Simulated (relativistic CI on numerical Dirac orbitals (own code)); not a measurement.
# Calculated levels, At6+

Computed by Dirac-Coulomb-Breit CI, separate exchange-only KLI orbitals for each configuration, model QED, unscaled Slater integrals (own radial code, finite nucleus).

Configuration list (outside the closed core [Xe] 4f14): 5d10 6s, 5d10 6p, 5d10 6d, 5d9 6s2, 5d10 6f, 5d10 5f, 5d9 6s 5f, 5d10 6g, 5d10 7s, 5d9 6s 6p, 5d10 7p, 5d9 6s 5g, 5d10 7d, 5d10 8s. Double excitations out of closed p, d and f shells are left out; levels of such configurations are missing from the list, as are those of other unlisted configurations, and high levels can miss mixing partners.

The lowest level is 5d10 6s 2S_1/2, with 100 % of that term; Hund's rules for 5d10 6s give 2S with J = 1/2, in agreement.

| No. | Configuration | Term | J | E (cm⁻¹) | % | Next component (%) | Lifetime (s) |
| --- | --- | --- | --- | --- | --- | --- | --- |
| 1 | 5d10 6s | 2S | 1/2 | 0 | 100 |  |  |
| 2 | 5d10 6p | 2P° | 1/2 | 104115 | 99 | 1 5d9 6s 5f 2P° | 5.40e-10 |
| 3 | 5d10 6p | 2P° | 3/2 | 146918 | 99 | 1 5d9 6s 5f 2P° | 1.94e-10 |
| 4 | 5d9 6s2 | 2D | 5/2 | 230817 | 100 |  | 5.02e-08 |
| 5 | 5d9 6s2 | 2D | 3/2 | 262492 | 99 | 1 5d10 6d 2D | 3.71e-09 |
| 6 | 5d10 5f | 2F° | 5/2 | 287368 | 99 | 1 5d9 6s 6p 2F° |  |
| 7 | 5d10 5f | 2F° | 7/2 | 287955 | 99 | 1 5d9 6s 6p 2F° | 9.48e-08 |
| 8 | 5d10 6d | 2D | 3/2 | 292372 | 99 | 1 5d9 6s2 2D | 5.75e-11 |
| 9 | 5d10 6d | 2D | 5/2 | 297886 | 100 |  | 8.22e-11 |
| 10 | 5d9 6s 6p | 4P° | 5/2 | 313290 | 56 | 25 4D° | 3.22e-08 |
| 11 | 5d9 6s 6p | 4F° | 7/2 | 324440 | 53 | 23 2F° | 3.07e-09 |
| 12 | 5d9 6s 6p | 2F° | 5/2 | 324883 | 43 | 32 4F° | 5.61e-09 |
| 13 | 5d10 7s | 2S | 1/2 | 326661 | 100 |  | 6.14e-11 |
| 14 | 5d9 6s 6p | 4D° | 3/2 | 328511 | 28 | 25 4P° | 1.77e-09 |
| 15 | 5d9 6s 6p | 4F° | 3/2 | 347101 | 79 | 11 2D° | 1.32e-09 |
| 16 | 5d9 6s 6p | 4F° | 9/2 | 357736 | 100 |  | 1.73e-03 |
| 17 | 5d9 6s 6p | 4P° | 3/2 | 358665 | 38 | 30 2D° | 1.95e-10 |
| 18 | 5d9 6s 6p | 2F° | 5/2 | 358787 | 45 | 34 4F° | 3.29e-09 |
| 19 | 5d9 6s 6p | 4D° | 1/2 | 359896 | 59 | 30 4P° | 5.46e-10 |
| 20 | 5d9 6s 6p | 4D° | 7/2 | 367721 | 69 | 21 2F° | 1.51e-06 |
| 21 | 5d10 7p | 2P° | 1/2 | 367952 | 94 | 3 5d9 6s 6p 2P° | 1.04e-10 |
| 22 | 5d9 6s 6p | 2D° | 5/2 | 368299 | 51 | 26 4D° | 4.59e-09 |
| 23 | 5d9 6s 6p | 2P° | 3/2 | 369774 | 49 | 25 2D° | 5.77e-11 |
| 24 | 5d9 6s 6p | 2P° | 1/2 | 371686 | 84 | 7 4P° | 3.44e-11 |
| 25 | 5d10 7p | 2P° | 3/2 | 383164 | 93 | 5 5d9 6s 6p 2P° | 1.47e-10 |
| 26 | 5d9 6s 6p | 4P° | 1/2 | 389284 | 59 | 27 4D° | 2.94e-10 |
| 27 | 5d9 6s 6p | 2F° | 7/2 | 394391 | 66 | 33 4F° | 1.38e-10 |
| 28 | 5d9 6s 6p | 2P° | 3/2 | 395395 | 27 | 24 4D° | 1.71e-10 |
| 29 | 5d9 6s 6p | 2P° | 3/2 | 398977 | 64 | 25 4D° | 2.93e-11 |
| 30 | 5d9 6s 6p | 4D° | 5/2 | 399518 | 39 | 39 2D° | 5.65e-10 |

Energies count from the lowest computed level; ° marks odd parity; lifetimes are radiative, by E1, M1, E2, M2, E3 decay to levels of this space only; some are left blank where a channel outside the calculation adds to the decay or the decay crosses a small, uncertain gap.

The mean weight of the leading LS term, summed over parents, in these 30 levels is 73 %, and that of the leading jj configuration (from the same eigenvectors) 88 %, so jj coupling describes them better and the LS labels are nominal.

At this charge configurations can still be misplaced by up to about 7 % of their energy. Levels and lines within the n = 5 or 6 shells can be off by up to 10 % or somewhat more, and those that change n by about 2 %, since core polarisation is missing. Levels that differ in their count of f electrons can be misplaced by several ten thousand cm⁻¹, since the correlation energy of f electrons is missing or only estimated; rates across such gaps can be off by orders of magnitude.

LS names give the leading component of a level, which can be under half, so a name can repeat, a term be missing and a line seem to break the LS rules.

Cost: the run behind this took 1.5 s (wall time) on one thread of Intel Xeon Platinum 8488C (Sapphire Rapids). The host was shared with other jobs, which can slow a run.
